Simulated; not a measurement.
The structure below was handed to an optimiser as a first guess. [SnHF2]+, start shape: trigonal planar.

```xyz
4

Sn     0.0661     0.0000     0.0000
H      1.7945     0.0000     0.0000
F     -0.9303     1.7258     0.0000
F     -0.9303    -1.7258     0.0000
```
Charge +1, spin multiplicity 1.

Level of theory: PBE/def2-TZVP with def2 ECPs, restricted as run.

After 5 energy evaluations the energy has fallen by 36.90 kJ/mol and the intended bonds are there, in a shape that is trigonal planar. The end point (C2v): minimum.

Final distances Sn1–H2 1.696 Å, Sn1–F3 1.873 Å, Sn1–F4 1.873 Å; angles at Sn1 108, 126, 126°.

Bonds are judged by distance (1.2 times the sum of covalent radii, 1.32 for bridging hydrogen, 1.5 where pieces are held stiffly; atoms across a flat four-ring of two O, N, S or halogen bridges, and doubly bridged s-block atoms, are not joined).
